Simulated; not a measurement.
Gas-phase electronic energies from the program, PBE0-D4/def2-TZVP geometries. CBS: MP2 limit from def2 TZ/QZ plus the TZ coupled-cluster correction, frozen cores. This one scheme is used for every species. Functionals use def2-TZVPP. HSE06 is defined as in plane-wave codes. Elements past krypton have def2 core potentials. For Br, In outer-core shells are correlated without core-valence functions, which leaves a few kJ/mol of doubt a bond. Scalar relativity is left out up to krypton.

Consider the ligand exchange at the In–C bond: `[CH3][In]([F])[Br]` + HBr → `[F][In]([Br])[Br]` + CH₄.

`[CH3][In]([F])[Br]`:

Cartesian coordinates in Å:
```
C -0.912 0.174 0.636
In 0.806 -0.098 -0.583
F 1.480 1.358 -1.689
Br 2.222 -2.079 -0.887
H -1.666 -0.562 0.357
H -0.634 0.025 1.678
H -1.295 1.182 0.489
```

HBr:

Z-matrix (Å, degrees):
```
Br
H 1 1.420
```

`[F][In]([Br])[Br]`:

```xyz
4

F    -1.744    0.546    0.811
In   -0.061    0.019    0.028
Br    0.303    0.593   -2.300
Br    1.503   -1.158    1.462
```

CH₄:

Cartesian coordinates in Å:
```
C 0.000 0.000 0.000
H -0.470 0.884 -0.429
H -0.709 -0.508 0.653
H 0.875 0.298 0.577
H 0.304 -0.674 -0.800
```

Task: Is it downhill or uphill in electronic energy at CCSD(T)/CBS, and by how much? (An estimate is asked.)

Result: Computed: Downhill: ΔE = -128.9 kJ/mol.

Task: What do these levels give: r2SCAN-D4, PBE0-D4, BHLYP-D4, PBE, r2SCAN0, HSE06? (Best estimate.)

Result: Computed: r2SCAN-D4 -131.8, PBE0-D4 -129.6, BHLYP-D4 -140.4, PBE -123.3, r2SCAN0 -134.5, HSE06 -129.4 kJ/mol.

Largest T1 diagnostic among the species: 0.013.

Leaving LDA and LC-ωPBE aside and taking each functional with its dispersion term where it has one, the values, not all of them listed here, spread over 16.7 kJ/mol, from BHLYP-D4 to PBE-D4. LDA lies +9.2 kJ/mol from PBE without D4. In def2-TZVPP, CCSD(T) changes the Hartree–Fock value by +29.9 kJ/mol (the triples alone add +1.9 kJ/mol) and MP2 changes it by +29.0 kJ/mol.

Wall-clock times of runs on species here (2 to 7 atoms): PBE-D4/def2-TZVPP single point (4 runs), 0.3 to 1.9 s each; BHLYP-D4/def2-TZVPP single point (4 runs), 0.25 to 3.1 s each; PBE0-D4/def2-TZVPP single point (4 runs), 0.25 to 2.8 s each; r2SCAN-D4/def2-TZVPP single point (4 runs), 0.6 to 4.2 s each; CCSD(T)/def2-TZVPP single point (4 runs), 0.55 to 37 s each; PBE0-D4/def2-TZVP vibrational analysis (4 runs), 1.7 to 47 s each. They ran on 2 to 4 threads of various AMD EPYC and Arm Neoverse processors (where recorded). Some hosts were shared, and the program was a development build.
